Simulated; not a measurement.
`Oc1ccco1` + `C=O` → `O=Cc1ccco1` + H₂O at 600 K and 1 bar (formal exchange of groups at a C–O bond).

Computed with an electronic-structure code on PBE0-D4/def2-TZVP structures; ΔE is electronic, products minus reactants. CCSD(T)/CBS adds triple-zeta CCSD(T) − MP2 to the extrapolated MP2 energy (def2 sets, frozen cores). This one scheme is used for every species. Each species was taken in one conformer, which may not be the lowest.

```csv
species,CCSD(T)/CBS energy (Eh),H − E (kJ/mol),S (J/(mol·K))
`Oc1ccco1`,-304.92303,246.6,376.7
`C=O`,-114.39408,92.5,246.7
`O=Cc1ccco1`,-342.97029,265.3,402.5
H₂O,-76.37941,76.8,212.8
```

H − E and S are ideal-gas, rigid-rotor, harmonic terms from PBE0-D4/def2-TZVP, for one conformer and one mirror image of each species. 1 Eh = 2625.50 kJ/mol, R = 8.31446 J/(mol·K).

Task: By hand: ΔE, ΔH, ΔS and ΔG.

Result: ΔE = (-342.97029) + (-76.37941) − (-304.92303) − (-114.39408) = -0.03259 Eh = -85.6 kJ/mol. Δ(H − E) = 265.3 + 76.8 − 246.6 − 92.5 = 3.0, so ΔH = -82.6 kJ/mol. ΔS = 402.5 + 212.8 − 376.7 − 246.7 = -8.1 J/(mol·K). ΔG = -82.6 − 600 × (-8.1)/1000 = -77.7 kJ/mol.

Task: By hand: the equilibrium constant, and the temperature at which ΔG would vanish if ΔH and ΔS stayed fixed.

Result: log₁₀ K = −ΔG/(RT ln 10) = 6.8. ΔG = 0 at ΔH/ΔS = 10198 K, far beyond where these terms or the molecules hold.

The number of gas molecules stays the same, so ΔS is small and ΔH decides. A doubt of 5 kJ/mol in ΔE shifts log₁₀ K by 0.4 here. Other conformers and mirror images would add mixing entropy, several J/(mol·K) or more a flexible species. These are equilibria of isolated gas molecules and say nothing of rates. Largest T1 diagnostic: 0.015 (customary marks: 0.02 for closed shells, 0.045 for open ones).

Wall-clock times of runs on species here (3 to 11 atoms): PBE0-D4/def2-TZVP relaxation (4 runs), 0.8 to 40 s each; PBE0-D4/def2-TZVP vibrational analysis (4 runs), 0.8 s to 4.2 min each. They ran on 2 to 4 threads of Arm Neoverse V1 or Intel Xeon Platinum 8488C (where recorded). Some hosts were shared, so the times are rough. The program was a development build.
